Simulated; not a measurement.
Values are calculated unless marked as measured or tabulated.
All-electron atom: Fm IV in [Rn] 5f11. Level of theory: Dirac Kohn-Sham, PBE, spin-unpolarised, spherical densities, finite nucleus; open shells fill j = l - 1/2 first; Fermi nuclear charge, rms radius 5.89 fm (estimated from 0.836 A^(1/3) + 0.57 fm) (a radial shooting solver on a logarithmic mesh with Libxc functionals).

Normalised radial functions P(r) = r R(r) (large component), r in bohr:

```
   r/bohr * 6s1/2, o 6d3/2 (the largest magnitude, 1.08, reaches the edge; | marks zero, & curves that meet)
 0.000687                             o *
0.0007998                             o *
0.0009385                             o *
 0.001093                             o *
 0.001282                             o  *
 0.001493                             o  *
 0.001752                             o  *
 0.002039                             o  *
 0.002393                             o  *
 0.002786                             o   *
 0.003269                             o   *
 0.003806                             o   *
 0.004431                             o   *
 0.005199                             o   *
 0.006053                             o  *
 0.007103                             o  *
 0.008269                             o  *
 0.009704                             o *
   0.0113                             o*
  0.01326                             &
  0.01543                            *o
  0.01811                          *  |o
  0.02108                         *   |o
  0.02474                        *    |o
  0.02881                        *    |o
  0.03353                        *    | o
  0.03935                        *    | o
  0.04581                          *  |  o
  0.05376                            *|  o
  0.06259                             | * o
  0.07345                             |   o*
   0.0855                             |   o  *
   0.1003                             |  o    *
   0.1168                             | o   *
   0.1371                             o*
   0.1596                         * o |
   0.1858                    *    o   |
    0.218                  *     o    |
   0.2538                    *   o    |
   0.2978                         o * |
   0.3467                            o|     *
   0.4069                             |  o         *
   0.4737                             |      o       *
   0.5559                             |       o  *
   0.6471                             | *     o
   0.7594                   *         |    o
   0.8841         *                   o
    1.037   *                   o     |
    1.208  *               o          |
    1.406      *       o              |
     1.65           o*                |
    1.921          o       *          |
    2.254           o           *     |
    2.624              o           *  |
     3.08                 o          *|
    3.585                     o       *
    4.207                        o    *
    4.898                          o  *
    5.748                            o*
    6.691                             &
    7.852                             &
    9.141                             &
```

6s1/2: eigenvalue -88.624 eV, 5 radial nodes at r = 0.0131, 0.0553, 0.143, 0.311, 0.663 bohr, <r> = 1.24 bohr, 90 % of the charge inside 1.76 bohr. 6d3/2 (empty): eigenvalue -24.146 eV, 3 radial nodes at r = 0.135, 0.355, 0.883 bohr, <r> = 2.26 bohr, 90 % of the charge inside 3.36 bohr.

Run time: the run behind this needed 0.17 s of wall time on one thread (processor not recorded).
